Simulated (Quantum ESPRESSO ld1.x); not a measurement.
Results of a calculation; reference values are marked as such.
The run below uses ld1.x (Quantum ESPRESSO 7.5).

```
 &input
    zed=87.0,
    iswitch=1,
    rel=0,
    dft='SLA-VWN',
    config='[Ne] 3s2 3p2 4s0 3d0',
    prefix='ld1',
    max_out_wfc=37,
    file_charge='ld1.rho',
 /
```

Command: `OMP_NUM_THREADS=1 ld1.x < ld1.in > ld1.out`

It prints (banner and zero overlaps left out):

```
     Program LD1 v.7.5 starts

     --------------------------- All-electron run ----------------------------

     atomic number is 87.00
     dft =SLA-VWN   lsd =0 sic =0 latt =0  beta=0.20 tr2=1.0E-14
     Exchange-correlation= SLA-VWN
                           (   1   2   0   0   0   0   0)
     mesh =2009 r(mesh) =  99.29467 a.u. xmin = -7.00 dx = 0.00800
     1 Ry =  13.60569312 eV

     n l     nl                  e(Ry)          e(Ha)          e(eV)
     1 0     1S 1( 2.00)     -7044.2244     -3522.1122    -95841.5556
     2 0     2S 1( 2.00)     -1577.4742      -788.7371    -21462.6301
     2 1     2P 1( 6.00)     -1545.0909      -772.5454    -21022.0324
     3 0     3S 1( 2.00)      -660.5746      -330.2873     -8987.5753
     3 1     3P 1( 2.00)      -648.4026      -324.2013     -8821.9674
     4 0     4S 1( 0.00)      -360.2919      -180.1459     -4902.0207
     3 2     3D 1( 0.00)      -630.0471      -315.0235     -8572.2272

     final scf error:  4.0E-17 reached in  12 iterations

     Etot =  -31460.198009 Ry,  -15730.099004 Ha, -428037.799694 eV

     Ekin =   31457.130782 Ry,   15728.565391 Ha,  427996.067948 eV
     Encl =  -65035.427518 Ry,  -32517.713759 Ha, -884852.068937 eV
     Eh   =    2431.868484 Ry,    1215.934242 Ha,   33087.256305 eV
     Exc  =    -313.769756 Ry,    -156.884878 Ha,   -4269.055010 eV
```

Run on one thread of a shared host, so times are rough (Intel(R) Xeon(R) Processor @ 2.60GHz): 0.4 s of CPU time, 0.98 s wall, 12 iterations on 2009 mesh points.
